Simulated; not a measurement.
Co(NO)(CO)3 (CoC3NO4). The state is a singlet with charge 0. Geometry r2SCAN-D4/def2-SVP; atoms count from 1.

```xyz
9

Co   -0.121   -0.019   -0.110
N    -1.338   -0.212   -1.199
O    -2.194   -0.347   -1.960
C     1.315   -1.056   -0.383
O     2.223   -1.729   -0.579
C    -0.569   -0.368    1.589
O    -0.883   -0.596    2.668
C     0.570    1.631   -0.029
O     0.997    2.696    0.004
```

The restricted singlet is unstable: a solution with broken spin symmetry lies lower.

Question: Estimate the Mulliken populations from the PBE0/def2-TZVP orbitals of the program.

Answer: 
| atom | charge (e) | d electrons |
| --- | --- | --- |
| Co1 | 0.32 | 7.69 |
| N2 | 0.07 | – |
| O3 | -0.12 | – |
| C4 | -0.04 | – |
| O5 | -0.05 | – |
| C6 | -0.04 | – |
| O7 | -0.05 | – |
| C8 | -0.04 | – |
| O9 | -0.05 | – |
Mulliken values depend strongly on the basis.

Question: And the Mayer bond orders between heavy atoms (over 0.3)?

Answer: Co1–N2 1.44 (1.64 Å); Co1–O3 0.38 (2.80 Å); Co1–C4 0.85 (1.79 Å); Co1–C6 0.85 (1.79 Å); Co1–C8 0.85 (1.79 Å); N2–O3 1.77 (1.15 Å); C4–O5 2.30 (1.15 Å); C6–O7 2.30 (1.15 Å); C8–O9 2.30 (1.15 Å).
